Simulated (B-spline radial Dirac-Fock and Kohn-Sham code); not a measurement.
Scattering functions of Re⁵⁰⁺

System: rhenium as Re⁵⁰⁺ in the configuration [Ar] 3d7.

Input file task.json (cfg lists n, l and occupation; rrms is the nuclear radius in fm):

```json
{"items": [{
  "Z": 75,
  "q": 50,
  "cfg": [[1, 0, 2], [2, 0, 2], [2, 1, 6], [3, 0, 2], [3, 1, 6], [3, 2, 7]],
  "A": 187,
  "rrms": 5.3698,
  "do": ["scatter"],
  "s": [0.0, 0.08, 0.1, 0.12, 0.14, 0.17, 0.2, 0.24, 0.29, 0.35, 0.42, 0.51, 0.61, 0.74, 0.89, 1.07, 1.29, 1.55, 1.87, 2.25, 2.71, 3.26, 3.93],
  "pz": [0, 0.1, 0.14, 0.19, 0.26, 0.37, 0.51, 0.7, 0.97, 1.3, 1.9, 2.6, 3.6, 4.9, 6.8, 9.4, 13.0, 18.0, 25.0, 34.0, 48.0],
  "hv_scatter": [1000, 5000, 8047.8, 10000, 17479.3, 50000, 100000, 500000]
}]}
```

Command: `python xray_run.py task.json out`

Method: relativistic Hartree-Fock (Dirac-Fock) wave functions, averaged over the configuration. Computed with an atomic code on a B-spline grid. f₀ is the Fourier transform of the spherical electron density, S the Waller-Hartree incoherent function, and s = sin θ/λ.

| s (Å⁻¹) | f₀ | S |
| --- | --- | --- |
| 0 | 25.000 | 0.000 |
| 0.08 | 24.971 | 0.025 |
| 0.1 | 24.955 | 0.040 |
| 0.12 | 24.935 | 0.057 |
| 0.14 | 24.912 | 0.078 |
| 0.17 | 24.870 | 0.114 |
| 0.2 | 24.821 | 0.158 |
| 0.24 | 24.742 | 0.227 |
| 0.29 | 24.625 | 0.330 |
| 0.35 | 24.457 | 0.477 |
| 0.42 | 24.223 | 0.681 |
| 0.51 | 23.866 | 0.991 |
| 0.61 | 23.400 | 1.393 |
| 0.74 | 22.694 | 1.996 |
| 0.89 | 21.761 | 2.784 |
| 1.07 | 20.510 | 3.824 |
| 1.29 | 18.853 | 5.175 |
| 1.55 | 16.826 | 6.795 |
| 1.87 | 14.404 | 8.702 |
| 2.25 | 11.850 | 10.728 |
| 2.71 | 9.412 | 12.781 |
| 3.26 | 7.433 | 14.728 |
| 3.93 | 6.028 | 16.553 |

f₀ starts at the number of electrons, 25, and has fallen to half at s ≈ 2.15 Å⁻¹. The sum of ⟨r²⟩ over the electrons is 0.6110 bohr².
